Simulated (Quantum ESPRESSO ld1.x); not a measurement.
Gd, configuration [Xe] 4f6.5 5d1.5 6s2 (fractional occupations, a model configuration). All-electron calculation, Dirac Kohn-Sham, revPBE, spin-unpolarised, spherical densities, point nucleus; open shells are shared between the two j in proportion to 2j + 1. Program: ld1.x of Quantum ESPRESSO 7.5.

X-ray form factor f0, the Fourier transform of the density (f0(0) = 64):

| sin(theta)/lambda (1/angstrom) | f0 (electrons) |
|---|---|
| 0.05 | 62.592 |
| 0.1 | 59.403 |
| 0.15 | 55.841 |
| 0.2 | 52.359 |
| 0.25 | 48.994 |
| 0.3 | 45.784 |
| 0.4 | 40.075 |
| 0.5 | 35.389 |
| 0.6 | 31.503 |
| 0.8 | 25.374 |
| 1 | 21.019 |
| 1.25 | 17.528 |
| 1.5 | 15.244 |
| 2 | 11.633 |

Timing: the calculation behind this took 1.1 s of wall time on one thread (processor not recorded).
